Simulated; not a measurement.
Cn, configuration [Rn] 5f14 6d10 7s1 6f1 (a chosen configuration; the ground configuration is not known). Method: scalar-relativistic Kohn-Sham, LDA (Slater exchange, VWN5 correlation), spin-unpolarised, spherical densities, point nucleus; computed with a radial shooting solver on a logarithmic mesh with Libxc functionals.

Unscreened Slater integrals over Kohn-Sham orbitals (eV). Empty in this configuration: 7p.

integral        value
F0(6f,6f)      1.4075
F2(6f,6f)     0.82402
F4(6f,6f)     0.56274
F6(6f,6f)     0.42111
F0(6f,6d)      1.7145
F2(6f,6d)    0.033905
F4(6f,6d)   0.0025985
G1(6f,6d)   0.0010934
G3(6f,6d)  0.00062109
G5(6f,6d)  0.00042415
F0(6f,7s)      1.7144
G3(6f,7s)   0.0017596
F0(6f,6p)      1.7145
F2(6f,6p)    0.015408
G2(6f,6p)  9.6391e-05
G4(6f,6p)  6.6128e-05
F0(6f,7p)      1.7135
F2(6f,7p)     0.13745
G2(6f,7p)    0.014790
G4(6f,7p)   0.0094127
F0(6d,6d)      14.440
F2(6d,6d)      7.6104
F4(6d,6d)      5.0747
F0(6d,7s)      11.858
G2(6d,7s)      4.2641
F0(6d,6p)      16.736
F2(6d,6p)      8.1059
G1(6d,6p)      9.0256
G3(6d,6p)      5.6791
F0(6d,7p)      8.5281
F2(6d,7p)      2.8891
G1(6d,7p)      1.4911
G3(6d,7p)      1.1335
F0(7s,7s)      10.554
F0(7s,6p)      12.824
G1(7s,6p)      1.5112
F0(7s,7p)      8.1053
G1(7s,7p)      3.9029
F0(6p,6p)      20.996
F2(6p,6p)      11.496
F0(6p,7p)      8.8431
F2(6p,7p)      1.8976
G0(6p,7p)     0.28001
G2(6p,7p)     0.38767
F0(7p,7p)      6.9578
F2(7p,7p)      3.7710

Derived for the open shells (J is the average intra-shell exchange parameter used in DFT+U). 6f: F4/F2 = 0.683, F6/F2 = 0.511, J = (286 F2 + 195 F4 + 250 F6)/6435 = 0.07004 eV.

Time and hardware: the run behind this needed 0.24 s of wall time on one thread (processor not recorded).
